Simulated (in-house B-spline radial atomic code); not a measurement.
Spin-orbit splittings of orbital energies (j = l + 1/2 less j = l - 1/2) and ratios of mean radii (lower j over upper j) along the 44-electron series, configuration [Kr] 4d8. Computed with a radial B-spline atomic code at the basis-set limit: Dirac-Hartree-Fock, average of the configuration, finite nuclei.

For ions that NIST doesn't list, the configuration is carried over from the isoelectronic series.

```csv
ion,Z,splitting of 4d (eV),radius ratio of 4d,splitting of 2p (eV),radius ratio of 2p,splitting of 4p (eV),radius ratio of 4p
Hs64+,108,129.89,0.96701,8843.37,0.72877,719.46,0.87579
Mt65+,109,136.08,0.96636,9308.03,0.72207,760.3,0.87258
Ds66+,110,142.5,0.9657,9797.15,0.71522,803.35,0.86927
Rg67+,111,149.15,0.96504,10312.4,0.70819,848.74,0.86587
Cn68+,112,156.03,0.96437,10854.9,0.70101,896.57,0.86238
Fl70+,114,170.51,0.963,12029.3,0.68611,1000.2,0.85508
Mc71+,115,178.13,0.96231,12665.3,0.67838,1056.34,0.85126
Lv72+,116,186,0.9616,13336.3,0.67047,1115.56,0.84733
Ts73+,117,194.14,0.96089,14045.3,0.66235,1178.11,0.84328
Og74+,118,202.55,0.96017,14794.6,0.65403,1244.17,0.83911
```

(1) With what power of Z does the column «splitting of 2p (eV)» change over this range?

## Answers

(1) A fit of the logarithm of its size against log Z from Z = 108 to 118 has slope 5.81. An unscreened hydrogenic electron would give 4 at low Z; screening makes the apparent power larger near the neutral end, and relativity raises it again at high Z.

Run times: 10 timed runs behind this took 0.44 to 0.72 s of wall time each (median 0.69 s), on one thread (processor not recorded).
